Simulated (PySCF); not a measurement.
One molecule, one basis, several functionals.

Compound: C3H8N2Si.
SMILES: `C=C/C=N/[SiH2]N`

Torsions of this conformer, `[CH2:1]=[CH:2]/[CH:3]=[N:4]/[SiH2:5][NH2:6]`: C1–C2–C3–N4 1°, C3–N4–Si5–N6 -124°, H–N6–Si5–N4 -63°, H–N6–Si5–N4 148°.

PySCF, pcSseg-1 basis, density fitting, gas phase, PBE0-D3(BJ)/def2-SVP geometry. One functional is left out:

| functional | exact exchange (%) | HOMO energy (eV) | LUMO energy (eV) | dipole moment (D) |
| --- | --- | --- | --- | --- |
| B97-D | 0 | -5.54 | -2.47 | 0.637 |
| BLYP | 0 | -5.41 | -2.41 | 0.657 |
| BP86 | 0 | -5.66 | -2.68 | 0.659 |
| LDA | 0 | -5.67 | -2.82 | 0.667 |
| OPBE | 0 | -5.50 | -2.50 | 0.656 |
| PBE | 0 | -5.54 | -2.58 | 0.665 |
| B3LYP | 20 | -6.71 | -1.80 | 0.617 |
| PBE0 | 25 | -6.95 | -1.61 | 0.617 |
| mPW1PW91 | 25 | -6.99 | -1.62 | 0.608 |
| BHandHLYP | 50 | -8.29 | -0.47 | 0.600 |

Q: Predict the row of B97-2 (21 % exact exchange) by straight lines through the other rows, and check it.

A: 
```csv
property,line,computed,computed − line,"B3LYP (20 %), for comparison"
HOMO energy (eV),-6.72,-6.69,+0.03,-6.71
LUMO energy (eV),-1.73,-1.66,+0.07,-1.80
dipole moment (D),0.626,0.608,-0.018,0.617
```

Q: Which of these properties follows the share of exact exchange most closely, and which least?

A: Most closely the HOMO energy, least the dipole moment; the correlations over the tabulated rows are HOMO energy -0.997, LUMO energy 0.986, dipole moment -0.906. The HOMO energy moves by -0.554 eV for every 10 %. Functionals with the same share still differ in their other parts: at 0 % BLYP and LDA differ by 0.26 eV in it.

Timing: 11 timed runs behind this (inputs of 14 atoms) needed 12 to 20 s of wall time each (median 17 s), on one thread of Arm Neoverse V1. Among them: B3LYP/pcSseg-1 NMR shielding, 12 s; BHandHLYP/pcSseg-1 NMR shielding, 13 s; mPW1PW91/pcSseg-1 NMR shielding, 13 s; BLYP/pcSseg-1 NMR shielding, 19 s; BP86/pcSseg-1 NMR shielding, 20 s; B97-D/pcSseg-1 NMR shielding, 20 s. This isn't a like-for-like benchmark. The hosts were shared with other jobs.
